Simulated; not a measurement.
Results of a calculation; reference values are marked as such.
Initial-state core-level shifts of neutral meitnerium when its valence configuration changes from [Rn] 5f14 6d7 7s2. Code: a radial shooting solver on a logarithmic mesh with Libxc functionals. Model: Dirac Kohn-Sham, PBEsol, spin-unpolarised, spherical densities, finite nucleus; open shells fill j = l - 1/2 first; Fermi nuclear charge, rms radius 6.02 fm (estimated from 0.836 A^(1/3) + 0.57 fm). Shifts are changes of the shell-averaged eigenvalues in eV (positive: less bound); the change of the density at the nucleus, which sets a Mossbauer isomer shift, is in e/bohr^3, on a base of 2.67e+07.

valence                3p       4s       4p       4d  density at nucleus
5f13 6d7 7s2 7p1  -11.529  -11.337  -11.279  -11.255               +1120
5f13 6d8 7s2       -8.686   -8.500   -8.443   -8.417                +770
5f14 6d9           +2.361   +2.349   +2.349   +2.353               -2220
5f13 6d9 7s1       -7.264   -7.087   -7.031   -7.003                -450
5f14 6d6 7s2 7p1   -2.688   -2.684   -2.684   -2.685                +327
5f14 6d7 7s1 7p1   -1.250   -1.255   -1.255   -1.255                -934
5f14 6d8 7s1       +1.262   +1.256   +1.256   +1.257               -1155
5f14 6d7.5 7s1.5   +0.651   +0.648   +0.648   +0.649                -589
5f12 6d7 7s2 7p2  -23.594  -23.167  -23.042  -22.989               +2348

Time and hardware: 10 timed runs behind this needed 0.11 to 0.14 s of wall time each (median 0.12 s), on one thread (processor not recorded).
